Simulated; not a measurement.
Reactions of C₂H₆FNSi, SMILES `N=CC(F)[SiH3]`.

Gas-phase electronic energies from the program, PBE0-D4/def2-TZVP geometries. CBS: MP2 limit from def2 TZ/QZ plus the TZ coupled-cluster correction, frozen cores. This one scheme is used for every species. Each species was taken in one conformer, which may not be the lowest.

```tsv
reaction	CCSD/CBS(def2) (kJ/mol)
`N=CC(F)[SiH3]` + `CC1(F)BO1` → `CC1([SiH3])BO1` + `N=CC(F)F`	-18
`N=CC(F)[SiH3]` + `O[SiH](S)Cl` → `[SiH3]O[SiH](S)Cl` + `N=CCF`	-133
`N=CC(F)[SiH3]` + H₂ → `N=CCF` + SiH₄	-52
`N=CC(F)[SiH3]` + `O=CO` → `O=COC(F)[SiH3]` + `C=N`	45
`N=CC(F)[SiH3]` + `CC(O)F` → `CC(F)OC=N` + `FC[SiH3]`	-4
`N=CC(F)[SiH3]` + `CCBS` → `CCBS[SiH3]` + `N=CCF`	-78
`N=CC(F)[SiH3]` + `CBCC` → `CCBC[SiH3]` + `N=CCF`	-40
`N=CC(F)[SiH3]` → `N/C=C(\F)[SiH3]`	-29
`N=CC(F)[SiH3]` + H₂S → `N=CS` + `FC[SiH3]`	6
`N=CC(F)[SiH3]` + `CC1(Cl)C=C1` → `[SiH3]C1(Cl)C=C1` + `CC(F)C=N`	-28
```

Q: Give the CCSD(T)/CBS values in the same order. (An estimate is asked.)

A: The calculation gave: -19, -129, -46, 45, -4, -77, -39, -30, 4, -28 kJ/mol.

Largest T1 diagnostic: 0.016, for `O=CO`.

Wall times of runs on species here: PBE0-D4/def2-TZVP vibrational analysis (18 runs), 0.15 s to 5.3 min each. They ran on 2 to 4 threads of various AMD EPYC, Arm Neoverse and Intel Xeon processors (where recorded). Some shared hosts; development build.
